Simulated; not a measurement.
Results at the PBE0-D4/def2-TZVP geometry: LUMO energy (PBE/def2-TZVPP) -2.93 eV; HOMO–LUMO gap (B3LYP/def2-TZVPP) 3.34 eV; LUMO energy (ωB97M-V/def2-TZVPP) -0.17 eV.

Each molecule was computed in one conformer, which needn't be the lowest.

Problem. Which molecule gave them?
A. `C[S][Ge][SH]`
B. `CC(C)[O][Ge][OH]`
C. `[CH3][Ge][O][SiH3]`
D. `C[CH2][Ge][CH2]C`

Solution. D. The others give `[CH3][Ge][O][SiH3]`: -2.94, 4.00, -0.17; `C[S][Ge][SH]`: -2.83, 4.53, -0.28; `CC(C)[O][Ge][OH]`: -2.21, 5.35, 0.47.

B3LYP here is the variant with VWN-RPA as its local correlation; programs differ in this.

Wall-clock times of runs on species here: PBE0-D4/def2-TZVP vibrational analysis (2 runs), 3.3 to 7.9 min each. They ran on 2 threads of AMD EPYC 7R13 (where recorded), plus one NVIDIA H100 GPU for one of the runs. Some shared hosts and GPUs; development build.
